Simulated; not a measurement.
Values are calculated unless marked as measured or tabulated.
Coulomb parameter of the 6d shell of the seaborgium ion Sg+ in the model configuration [Rn] 5f14 6d2 7s2 7p1, as a second difference U = [E(n + 1) + E(n - 1) - 2 E(n)] / (1)^2 with all orbitals relaxed. "Bare": the charge of the atom changes with n. "Screened": the 7p shell takes up the change at fixed total charge, which measures U(6d,6d) + U(7p,7p) - 2 U(6d,7p). Level of theory: scalar-relativistic Kohn-Sham, SCAN, spin-unpolarised, spherical densities, finite nucleus; meta-GGA in the generalised Kohn-Sham scheme; Fermi nuclear charge, rms radius 5.97 fm (estimated from 0.836 A^(1/3) + 0.57 fm) (a radial shooting solver on a logarithmic mesh with Libxc functionals).

[
 {"case": "start", "configuration": "[Rn] 5f14 6d2 7s2 7p1", "E - E(n) (eV)": "0.000"},
 {"case": "bare +1", "configuration": "[Rn] 5f14 6d3 7s2 7p1", "E - E(n) (eV)": "-10.547"},
 {"case": "bare -1", "configuration": "[Rn] 5f14 6d1 7s2 7p1", "E - E(n) (eV)": "19.727"},
 {"case": "screened +1", "configuration": "[Rn] 5f14 6d3 7s2", "E - E(n) (eV)": "-6.394"},
 {"case": "screened -1", "configuration": "[Rn] 5f14 6d1 7s2 7p2", "E - E(n) (eV)": "7.759"}
]

U(bare) = 9.180 eV, U(screened by 7p) = 1.364 eV, against the Slater integral F0(6d,6d) = 12.017 eV with frozen orbitals.

Run times: 5 timed runs behind this took 0.14 s of wall time each, on one thread (processor not recorded).
